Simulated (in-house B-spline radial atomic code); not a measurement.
Configurations of Sg⁺, with energies counted from [Rn] 5f14 (6d3/2)3 7s2. Level of theory: Dirac-Hartree-Fock, average of each configuration as written, Fermi nucleus of rms radius 5.96664 fm; calculated with a radial B-spline atomic code at the basis-set limit. Energies include first-order Breit, QED and recoil terms.

Occupations are held fixed; configurations that lie above the ionisation limit could autoionise.

```csv
configuration,E - E(ref) (eV),highest orbital,its <r> (bohr)
[Rn] 5f14 (6d3/2)1 (6d5/2)2 7s2,2.6047,6d5/2,2.188
[Rn] 5f14 (6d5/2)3 7s2,3.5822,6d5/2,2.173
[Rn] 5f14 (6d3/2)2 (6d5/2)2 7s1,3.7949,6d5/2,2.262
[Rn] 5f14 (6d3/2)1 (6d5/2)1 (6g9/2)1 7s2,15.954,6g9/2,21.97
[Rn] 5f14 (6d3/2)2 (6d5/2)1 7s1 (10g9/2)1,16.607,10g9/2,69.94
[Rn] 5f14 (6d5/2)3 7s1 (8g7/2)1,18.71,8g7/2,42.96
[Xe] 4f14 5d10 5f14 6s2 (6p1/2)2 (6p3/2)3 (6d3/2)3 7s2 (7g7/2)1,47.986,7g7/2,31.7
[Xe] 4f14 (5d3/2)3 (5d5/2)6 5f14 6s2 6p6 (6d5/2)3 7s2 (8p1/2)1,233.21,8p1/2,7.859
```

Problem. Order these further configurations by energy, lowest first.
A. [Rn] 5f14 (6d3/2)1 (6d5/2)1 7s2 (7p3/2)1
B. [Rn] 5f14 (6d3/2)2 7s2 (11p1/2)1
C. [Rn] (5f5/2)5 (5f7/2)8 (6d5/2)3 7s2 (8p1/2)1
D. [Rn] 5f14 (6d3/2)2 (6d5/2)1 7s2
E. [Xe] 4f14 5d10 5f14 6s2 (6p1/2)1 (6p3/2)4 (6d3/2)3 (6f5/2)1 7s2

Solution. D (1.4093 eV), A (7.6321 eV), B (14.628 eV), C (45.714 eV), E (74.049 eV).

Problem. How far above the reference does [Xe] 4f14 5d10 5f14 6s2 (6p1/2)1 (6p3/2)4 (6d3/2)2 (6d5/2)1 7s2 10s1 lie?

Solution. 76.333 eV; its least bound orbital is 10s1/2 with <r> = 18.44 bohr.

Problem. How far above the reference does [Rn] 5f14 (6d3/2)2 (6d5/2)1 (6f5/2)1 7s1 lie?

Solution. 13.685 eV; its least bound orbital is 6f5/2 with <r> = 8.629 bohr.

Problem. How far above the reference does [Rn] (5f5/2)5 (5f7/2)8 (6d5/2)3 7s2 8s1 lie?

Solution. 44.238 eV; its least bound orbital is 8s1/2 with <r> = 6.501 bohr.

Timing: 17 timed runs behind this took 2.2 to 10 s of wall time each (median 2.5 s), on one thread (processor not recorded).
